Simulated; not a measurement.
Reactions of C$_{6}$H$_{14}$Si, SMILES `CC(C)[Si]C(C)C`.

Calculated with an electronic-structure code (gas phase, PBE0-D4/def2-TZVP geometries, no zero-point term in ΔE). CCSD(T)/CBS adds triple-zeta CCSD(T) − MP2 to the extrapolated MP2 energy (def2 sets, frozen cores). This one scheme is used for every species. Functionals use def2-TZVPP. Elements past krypton have def2 core potentials. For Ge, In outer-core shells are correlated without core-valence functions, which leaves a few kJ/mol of doubt a bond. Scalar relativity is left out up to krypton. Each species was taken in one conformer, which may not be the lowest.

```
                                                                 reaction  B2PLYP (kcal/mol)  CCSD/CBS(def2) (kcal/mol)
      `CC(C)[Si]C(C)C` + `[OH][Ge][F]` → `CC(C)[O][Ge][F]` + `CC(C)[SiH]`               11.9                       14.2
                `CC(C)[Si]C(C)C` + `CC(C)F` → `CC(C)[Si]F` + `CC(C)C(C)C`              -50.2                      -51.3
             `CC(C)[Si]C(C)C` + `CCC(C)C` → `CCC(C)CC(C)C` + `CC(C)[SiH]`                6.4                        6.4
`CC(C)[Si]C(C)C` + `[NH2][InH][OH]` → `CC(C)[SiH]` + `CC(C)[O][InH][NH2]`               12.3                       14.3
        `CC(C)[Si]C(C)C` + tert-butanol → `CC(C)OC(C)(C)C` + `CC(C)[SiH]`               12.4                       13.9
                       `CC(C)[Si]C(C)C` + `BN` → `BNC(C)C` + `CC(C)[SiH]`                8.1                        9.7
```

Question: Give the CCSD(T)/CBS values in the same order. (Best estimate.)

Answer: Computed: 13.8, -51.0, 5.9, 14.0, 13.4, 9.5 kcal/mol.

Largest T1 diagnostic: 0.016, for `[NH2][InH][OH]`.

Wall-clock times of runs on species here (4 to 26 atoms): PBE0-D4/def2-TZVPP single point (15 runs), 0.65 to 21 s each on 2 to 6 threads, plus one NVIDIA H100 GPU for 7 of the runs; PBE0-D4/def2-TZVP vibrational analysis (8 runs), 9 s to 3.9 min each on 2 to 4 threads, plus one NVIDIA H100 GPU for one of the runs. They ran on various AMD EPYC and Arm Neoverse processors (where recorded). Some hosts and some GPUs were shared with other jobs. The program was a development build.
